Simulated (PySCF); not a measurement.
The geometry has D5d symmetry (within 0.05 Å) and had no frequency check at the DFT level, so a distortion to lower symmetry isn't ruled out.

Delta-SCF ions had no search for a lower state. 

## para-Si2B10H12 (charge 0, multiplicity 1)

Method: PySCF 2.14.0 with ωB97X-D3(BJ)/def2-SVPD // PBE0-D3(BJ)/def2-SVP.

HOMO: -11.05 eV
dipole moment: 0.00 D
LUMO: 1.11 eV
HOMO–LUMO gap: 12.16 eV
vertical ionisation energy (Delta-SCF): 10.85 eV
vertical electron affinity (Delta-SCF): -0.95 eV
total energy: -22717.86 eV
cost: about 40 core-minutes (a rough figure)

```xyz
24

Si    -0.9440     1.5185     0.8547
B      0.5926     1.5839    -0.4668
B     -0.5926    -1.5839     0.4668
B      1.0471    -0.9077     1.0760
B     -1.0471     0.9077    -1.0760
B      0.9326     0.8444     1.2228
B     -0.4968    -0.2890     1.6577
Si     0.9441    -1.5185    -0.8547
B     -0.9326    -0.8444    -1.2228
B      0.4968     0.2890    -1.6576
B      1.7204     0.2500    -0.2369
B     -1.7203    -0.2500     0.2369
H     -1.6450     2.6462     1.4894
H      0.9810     2.6799    -0.7711
H     -0.9810    -2.6799     0.7711
H      1.7707    -1.5449     1.7936
H     -1.7706     1.5449    -1.7936
H      1.5517     1.4388     2.0643
H     -0.8472    -0.4633     2.7941
H      1.6450    -2.6462    -1.4894
H     -1.5516    -1.4388    -2.0643
H      0.8472     0.4633    -2.7941
H      2.9006     0.3978    -0.4097
H     -2.9005    -0.3978     0.4097
```
Charge 0, spin multiplicity 1.
